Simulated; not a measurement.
Consider the redistribution: `OC[SiH](O)[SiH3]` + `CO[SiH](O)S` → `OC[SiH](O)S` + `CO[SiH](O)[SiH3]`.

Calculated with an electronic-structure code (gas phase, PBE0-D4/def2-TZVP geometries, no zero-point term in ΔE). CCSD(T)/CBS is the MP2 limit (def2-TZVPP, def2-QZVPP) plus CCSD(T) − MP2 in def2-TZVPP, frozen cores. Each species was taken in one conformer, which may not be the lowest.

```json
{"species": "`OC[SiH](O)[SiH3]`", "CCSD(T)/CBS(def2) energy (Eh)": "-771.39781"}
{"species": "`CO[SiH](O)S`", "CCSD(T)/CBS(def2) energy (Eh)": "-878.98459"}
{"species": "`OC[SiH](O)S`", "CCSD(T)/CBS(def2) energy (Eh)": "-878.93882"}
{"species": "`CO[SiH](O)[SiH3]`", "CCSD(T)/CBS(def2) energy (Eh)": "-771.44542"}
```

Problem. Work out ΔE.

Solution. ΔE = (-878.93882) + (-771.44542) − (-771.39781) − (-878.98459) = -0.00184 Eh = -4.8 kJ/mol.

Largest T1 diagnostic among the species: 0.012.

Wall-clock times of runs on species here: CCSD(T)/def2-TZVPP single point (4 runs), 3.2 to 5.9 min each. They ran on 4 threads of Arm Neoverse V1 or Arm Neoverse V2 (where recorded). Some shared hosts; development build.
